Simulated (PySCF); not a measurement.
# How methods differ on the ionisation energy of Ds¹⁰⁴⁺

Ds¹⁰⁴⁺ [He] 2s2 2p2 (3P) → Ds¹⁰⁵⁺ [He] 2s2 2p1 (2P), as a difference of total energies. All numbers are calculated (PySCF 2.14, the non-relativistic Hamiltonian (point nucleus), in an even-tempered Gaussian basis (17 s from 110 bohr⁻², ratio 2.2; 10 p from 140 bohr⁻², ratio 2.2; 5 d from 510 bohr⁻², ratio 2.4; 5 f from 770 bohr⁻², ratio 2.4; 4 g from 1200 bohr⁻², ratio 2.4)). Correlated levels: nothing frozen; virtual orbitals above 40 to 60 times the deepest correlated orbital energy dropped. The calculations carry no spin-orbit coupling.

| method | ionisation energy (eV) |
| --- | --- |
| UHF | 38417.9 |
| LDA | 38404.1 |
| PBE | 38412.9 |
| PBE0 | 38414.4 |
| r2SCANh | 38421.4 |
| M06-L | 38419.6 |
| MP2 (all electrons) | 38413.3 |

Task: Estimate what r2SCAN gives.

Result: 38421.6 eV, closest to r2SCANh among the rows shown.

Task: Estimate what SCS-MP2 (all electrons) gives.

Result: 38412.0 eV, closest to PBE among the rows shown.

Spin-orbit coupling is strong in these open shells (close to jj coupling). The scalar numbers leave it out and a first-order estimate fails, so it can dominate the gap to the real levels.

The gap to the reference is mostly relativistic.

For comparison: 49800 ± 600 eV (theoretical estimate listed by NIST; NIST Atomic Spectra Database, ionization energies).
